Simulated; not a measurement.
Consider the ligand exchange at the In–C bond: `O=[C]([SeH])[InH][OH]` + HBr → `[OH][InH][Br]` + `O=C[SeH]`.

Computed with an electronic-structure code on PBE0-D4/def2-TZVP structures; ΔE is electronic, products minus reactants. CCSD(T)/CBS is the MP2 limit (def2-TZVPP, def2-QZVPP) plus CCSD(T) − MP2 in def2-TZVPP, frozen cores. Functionals use def2-TZVPP. Elements past krypton have def2 core potentials. For Br, In, Se outer-core shells are correlated without core-valence functions, which leaves a few kJ/mol of doubt a bond. Scalar relativity is left out up to krypton. One conformer a species, not always the lowest.

```
          level  ΔE (kcal/mol)
        PBE0-D4          -33.9
        r2SCAN0          -35.8
          BHLYP          -37.5
CCSD/def2-TZVPP          -34.3
```

**Question.** What does CCSD(T)/CBS give? (Estimate.)

**Answer.** The program gave: -34.0 kcal/mol. The listed levels differ from it by 0.1, -1.8, -3.5, -0.3 kcal/mol.

Largest T1 diagnostic among the species: 0.017.

Leaving LDA and LC-ωPBE aside and taking each functional with its dispersion term where it has one, the values, not all of them listed here, spread over 6.7 kcal/mol, from BHLYP-D4 to BLYP-D4. LDA lies +1.4 kcal/mol from PBE without D4. The D4 term adds +1.2 kcal/mol with B3LYP and +0.7 kcal/mol with PBE0; it sums over pairs of atoms, weighted by their polarisabilities, and B3LYP, whose exchange is more repulsive, gets the larger term. From r2SCAN to r2SCAN0 (25 % exact exchange), in def2-TZVPP and without D4, ΔE moves by −2.3 kcal/mol.

CCSD(T)/CBS has its own doubt, a few kJ/mol and more with outer-core shells, so smaller differences from it don't rank the levels.

B3LYP here is the variant with VWN-RPA as its local correlation; programs differ in this.

Wall times of runs on species here (2 to 8 atoms): BLYP-D4/def2-TZVPP single point (4 runs), 0.44 to 8.1 s each; PBE0-D4/def2-TZVPP single point (4 runs), 0.5 to 11 s each; BHLYP-D4/def2-TZVPP single point (4 runs), 0.4 to 14 s each; MP2/def2-QZVPP single point (3 runs), 10 to 56 s each; PBE0-D4/def2-TZVP relaxation (4 runs), 2.5 s to 3 min each; PBE0-D4/def2-TZVP vibrational analysis (4 runs), 3.5 s to 6.2 min each. They ran on 2 to 4 threads of various AMD EPYC and Arm Neoverse processors (where recorded). Some hosts were shared, and the program was a development build.
